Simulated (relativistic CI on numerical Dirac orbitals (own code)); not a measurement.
## Slater and spin-orbit integrals, Og CXV

Method of calculation: Dirac-Coulomb-Breit CI, separate exchange-only KLI orbitals for each configuration, QED by a radiative potential, unscaled Slater integrals (own radial code, finite nucleus).

Slater integrals F^k, G^k are unscaled and averaged over j, outside the closed core 1s2; ζ comes from projecting the Hamiltonian with its Breit term on Σ l·s of the shell.

- 2s2p: G^1(2s,2p) = 2.8813e+06, ζ(2p) = 8.4729e+07 cm⁻¹; <r>(2s) = 0.03504, <r^2>(2s) = 0.001527, <r>(2p) = 0.03542, <r^2>(2p) = 0.001606 (bohr units).
- 2p²: F^2(2p,2p) = 2.4402e+06, ζ(2p) = 8.4788e+07 cm⁻¹; <r>(2p) = 0.03544, <r^2>(2p) = 0.001607 (bohr units).
- 2p3s: ζ(2p) = 8.5387e+07, G^1(2p,3s) = 330360 cm⁻¹; <r>(2p) = 0.03537, <r^2>(2p) = 0.001602, <r>(3s) = 0.08769, <r^2>(3s) = 0.008964 (bohr units).

Averages of the first 10 configurations, taken without configuration mixing, which lowers the lowest level and can move excited configurations by several eV; other configurations of the list can lie among them:

| Configuration | Parity | States | Average energy above the lowest level (eV) |
| --- | --- | --- | --- |
| 2s² | even | 1 | 30.9 |
| 2s2p | odd | 12 | 10672.9 |
| 2p² | even | 15 | 21445.5 |
| 2p3s | odd | 12 | 47985.9 |
| 2s3s | even | 4 | 37240.4 |
| 2p3p | even | 36 | 51144.6 |
| 2s3p | odd | 12 | 40417.4 |
| 2s3d | even | 20 | 42555.6 |
| 2s4s | even | 4 | 49436.5 |
| 2s4p | odd | 12 | 50735.0 |

Time and hardware: the calculation behind this took 1.9 s of wall time on one thread (processor not recorded).
